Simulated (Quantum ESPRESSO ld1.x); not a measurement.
The run below uses ld1.x (Quantum ESPRESSO 7.5).

```
 &input
    zed=87.0,
    iswitch=1,
    rel=2,
    dft='REVPBE',
    config='[Ar] 3d9',
    rel_dist='energy',
    lsmall=.true.,
    prefix='ld1',
    max_out_wfc=37,
    file_charge='ld1.rho',
 /
```

Command: `OMP_NUM_THREADS=1 ld1.x < ld1.in > ld1.out`

Output (excerpt):

```
     Program LD1 v.7.5 starts

     --------------------------- All-electron run ----------------------------

     dirac relativistic calculation

     atomic number is 87.00
     dft =REVPBE   lsd =0 sic =0 latt =0  beta=0.20 tr2=1.0E-14
     Exchange-correlation= REVPBE
                           (   1   4   4   4   0   0   0)
     mesh =2135 r(mesh) = 100.09221 a.u. xmin = -8.00 dx = 0.00800
     1 Ry =  13.60569312 eV, c = 137.03599908

     n l j   nl                  e(Ry)          e(Ha)          e(eV)
     Spin orbit split results
     1 0 0.5 1S 1( 2.00)     -7719.6715     -3859.8358   -105031.4816
     2 0 0.5 2S 1( 2.00)     -1633.1437      -816.5718    -22220.0516
     2 1 0.5 2P 1( 2.00)     -1583.5027      -791.7513    -21544.6512
     2 1 1.5 2P 1( 4.00)     -1368.1192      -684.0596    -18614.2096
     3 0 0.5 3S 1( 2.00)      -591.0080      -295.5040     -8041.0731
     3 1 0.5 3P 1( 2.00)      -569.5644      -284.7822     -7749.3184
     3 1 1.5 3P 1( 4.00)      -517.6870      -258.8435     -7043.4902
     3 2 1.5 3D 1( 4.00)      -484.9243      -242.4622     -6597.7314
     3 2 2.5 3D 1( 5.00)      -473.8441      -236.9221     -6446.9780
     Averaged results
     1 0     1S 1( 2.00)     -7719.6715     -3859.8358   -105031.4816
     2 0     2S 1( 2.00)     -1633.1437      -816.5718    -22220.0516
     2 1     2P 1( 6.00)     -1439.9137      -719.9568    -19591.0235
     3 0     3S 1( 2.00)      -591.0080      -295.5040     -8041.0731
     3 1     3P 1( 6.00)      -534.9795      -267.4897     -7278.7663
     3 2     3D 1( 9.00)      -478.2762      -239.1381     -6507.2794

     final scf error:  6.2E-15 reached in  21 iterations

     Etot =  -42333.079674 Ry,  -21166.539837 Ha, -575970.890994 eV

     Ekin =   51460.320971 Ry,   25730.160485 Ha,  700153.335141 eV
     Encl =  -99674.595994 Ry,  -49837.297997 Ha,-1356141.965249 eV
     Eh   =    6460.741479 Ry,    3230.370740 Ha,   87902.865914 eV
     Exc  =    -579.546130 Ry,    -289.773065 Ha,   -7885.126800 eV
```

Run on one thread of a shared host, so times are rough (Intel(R) Xeon(R) Processor @ 2.60GHz): 0.55 s of CPU time, 1.4 s wall, 21 iterations on 2135 mesh points.
